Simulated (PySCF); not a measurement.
C3H4O3. Atoms are numbered in the order given.

```xyz
10

O     -2.4335    -0.0405     0.0000
C     -1.3045     0.3957     0.0000
C     -0.0482    -0.4864     0.0000
O      0.8571    -0.1097     1.0392
C      1.7611     0.2738     0.0000
O      0.8571    -0.1097    -1.0392
H     -1.0659     1.5031     0.0000
H     -0.3340    -1.5674     0.0000
H      2.7079    -0.3212     0.0000
H      1.9967     1.3662     0.0000
```
Charge 0, spin multiplicity 1.

Coordinates come from a PBE-D3(BJ)/def2-SVP optimisation. Other conformers were not sampled.

Computed with PBE-D3(BJ)/def2-SVP (PySCF).

Frequencies are harmonic and unscaled.

```
mode  ν (cm⁻¹)  IR (km/mol)  moving atoms (share of kinetic energy)
----  --------  -----------  --------------------------------------
1           54          4.9                  O 58 %, C 27 %, H 15 %
2          124          1.0                  C 40 %, H 33 %, O 27 %
3          319          2.0                  O 41 %, H 34 %, C 25 %
4          358         37.6                  C 45 %, O 34 %, H 21 %
5          453          0.6                          O 69 %, C 27 %
6          885          1.9                          O 77 %, C 18 %
7          892         40.3                  C 36 %, H 34 %, O 30 %
8          953         41.2                  H 48 %, C 32 %, O 20 %
9          995          0.2                          C 54 %, O 43 %
10        1039          1.8                                  H 91 %
11        1048         76.8                  C 76 %, O 12 %, H 12 %
12        1075        183.1                  C 53 %, O 33 %, H 13 %
13        1101          0.2                  C 52 %, H 27 %, O 21 %
14        1117          5.8                  H 57 %, C 34 %, O 10 %
15        1214          5.1                          H 79 %, C 16 %
16        1267         23.4                          H 73 %, C 24 %
17        1350         13.4                          H 71 %, C 25 %
18        1351         15.9                          H 75 %, C 17 %
19        1496          5.9                          H 89 %, C 10 %
20        1805        125.1                          C 59 %, O 38 %
21        2803         86.5                                  H 92 %
22        2901        149.0                                  H 95 %
23        2935         39.3                           H 92 %, C 8 %
24        2950         75.0                          H 89 %, C 11 %
```
